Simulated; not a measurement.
**Worked example: the step energy**

An elementary step of CH4BCl3, singlet (BCl₃ ([Cl][B]([Cl])[Cl]) + CH₄ → CH₃BCl₂ ([CH3][B]([Cl])[Cl]) + HCl; B–Cl, H–C broken or loosened, B–C, Cl–H formed or tightened). “Start” and “end” are the PBE0-D4/def2-TZVP structures reached by relaxing down either side of its saddle point, with the molecules still in contact.

Computed with an electronic-structure code (basis: def2-TZVPP and def2-QZVPP); correlated methods freeze the cores.

Energies in eV:

| quantity | end | start |
| --- | --- | --- |
| Hartree–Fock, triple zeta (X = 3) | -39280.77374 | -39281.42515 |
| Hartree–Fock, quadruple zeta (X = 4) | -39281.88685 | -39282.53757 |
| MP2 correlation, X = 3 | -23.41774 | -23.46134 |
| MP2 correlation, X = 4 | -25.51290 | -25.55113 |
| CCSD(T) correlation, X = 3 | -26.27813 | -26.27488 |

Task: Work out the step energy at the basis limit: extrapolate Hartree–Fock as E(X) = E∞ + A exp(−7.88 √X) and the MP2 correlation as E(X) = E∞ + B X^−2.97 (the exponents that Neese and Valeev fitted for def2-TZVPP and QZVPP), then add CCSD(T) − MP2 in triple zeta.

Result: Each step is linear, so take the differences first (end − start): Hartree–Fock 0.65141 (X = 3) and 0.65072 (X = 4); MP2 correlation 0.04360 and 0.03823; CCSD(T) correlation -0.00325.
Two points give E∞ = E(4) + w [E(4) − E(3)], with w = 1/(exp(7.88 (2 − √3)) − 1) = 0.1377 for Hartree–Fock and w = 1/((4/3)^2.97 − 1) = 0.7407 for the correlation.
Hartree–Fock: 0.65072 + 0.1377 × (-0.00069) = 0.6506 eV.
MP2 correlation: 0.03823 + 0.7407 × (-0.00537) = 0.0343 eV.
CCSD(T) − MP2: -0.00325 − 0.04360 = -0.0469 eV.
Sum: 0.6506 + 0.0343 + (-0.0469) = 0.6380 eV, or 14.71 kcal/mol. Plain CCSD(T) in triple zeta gives 0.6482 eV, so the larger basis shifts the result by -0.0102 eV.

The T1 diagnostic stays at or below 0.011.

Labels in which every atom is bracketed show which atoms are joined, not bond orders.

For scale, one of the runs: CCSD(T)/def2-TZVPP, 244 basis functions, launched by `dft run in.yaml --threads 4 --pin off --events-out ev --progress --plain --max-ram 9574MiB`. Hardware: 4 CPU threads of an Arm Neoverse V1, shared host. Wall time 2.4 min; peak host memory 4.6 GiB.
